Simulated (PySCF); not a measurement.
# Polarisability and C₆ of Rn⁶⁰⁺ (radon, charge +60)

[Ar] 3d8, high-spin 3F determinant. Calculation: PySCF 2.14, in an uncontracted even-tempered set (16 s from 17 bohr⁻², ratio 2.5; 10 p from 22 bohr⁻², ratio 2.5; 7 d from 22 bohr⁻², ratio 2.5; 4 f from 86 bohr⁻², ratio 2.7; 3 g from 130 bohr⁻², ratio 2.7); the non-relativistic Hamiltonian (point nucleus). Coupled (time-dependent) response in atomic units; α is the mean over directions.

| method | mean α (bohr³) | C₆ (like pair) | S(−4) |
| --- | --- | --- | --- |
| UHF | 0.001275 | 7.603e-05 | 2.523e-06 |
| PBE0 | 0.001282 | 7.600e-05 | 2.694e-06 |

S(−4) is the Cauchy moment in α(ω) = α(0) + S(−4) ω² + …

Spin-orbit coupling is absent.

α(iu) at UHF:

| u (hartree) | α(iu) (bohr³) |
| --- | --- |
| 0 | 0.001275 |
| 6.00 | 0.001196 |
| 12.0 | 0.001043 |
| 24.0 | 0.0008230 |
| 36.0 | 0.0007171 |
| 48.0 | 0.0006551 |
| 60.0 | 0.0006090 |
| 90.0 | 0.0005157 |
| 120 | 0.0004361 |
| 180 | 0.0003111 |
| 300 | 0.0001690 |

For an ion, C₆ is the dispersion term alone; charge-induced terms of lower order in 1/R come first.

A non-relativistic calculation at this Z misses sizeable relativistic shifts. Spin-orbit coupling is strong in this species (close to jj coupling), so the high-spin LS determinant is a model state, not a physical level.
